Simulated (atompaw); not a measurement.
Plane-wave convergence, PAW (atompaw) potential for zirconium (Zr)

atompaw 4.2.0.5 input, output lines left out:

```
Zr 40
GGA-PBE scalarrelativistic loggrid 1500 logderivrange -2 5 176
5 5 4 0 0 0
5 1 0
4 2 2
0 0 0
c
c
c
c
v
c
c
c
v
c
v
3
3.00 2.35 2.30 1.90
y
0.2
n
y
3.5
n
y
0.35
n
y
0.15
n
custom rrkj gramschmidtortho sinc
bessel
3.00
3.00
3.00
3.00
2.35
2.35
2.95
```

The pseudo-atom Hamiltonian at the reference potential is diagonalised in spherical Bessel functions j_l(qr) that vanish at 20 bohr, with q² up to the cutoff. All-electron valence levels (Ry): 5s -0.3263, 5p -0.1080, 4d -0.2645.

**Question.** How do the lowest levels (Ry) of each channel move with the cutoff, and are there ghosts?

**Answer.**

```csv
cutoff (Ry),s #1,s #2,p #1,p #2,d #1,f #1,Σ f·Δε (mRy)
8,-0.3263,0.0009,-0.1080,0.0442,-0.1384,0.1010,252.4
10,-0.3263,0.0009,-0.1080,0.0442,-0.2002,0.1010,128.8
12,-0.3263,0.0009,-0.1080,0.0442,-0.2407,0.1010,47.7
18,-0.3263,0.0009,-0.1080,0.0442,-0.2641,0.1010,0.9
21,-0.3263,0.0009,-0.1080,0.0442,-0.2643,0.1010,0.6
25,-0.3263,0.0009,-0.1080,0.0442,-0.2643,0.1010,0.5
400,-0.3263,0.0009,-0.1080,0.0442,-0.2646,0.1010,0.0
```

Result: no extra level below or beside the all-electron valence levels (s, p, d, f tested); 10 mRy is reached at 18 Ry and 1 mRy at 18 Ry.

Run time: the atompaw run behind this took 4.7 s (wall time) on one thread (processor not recorded).
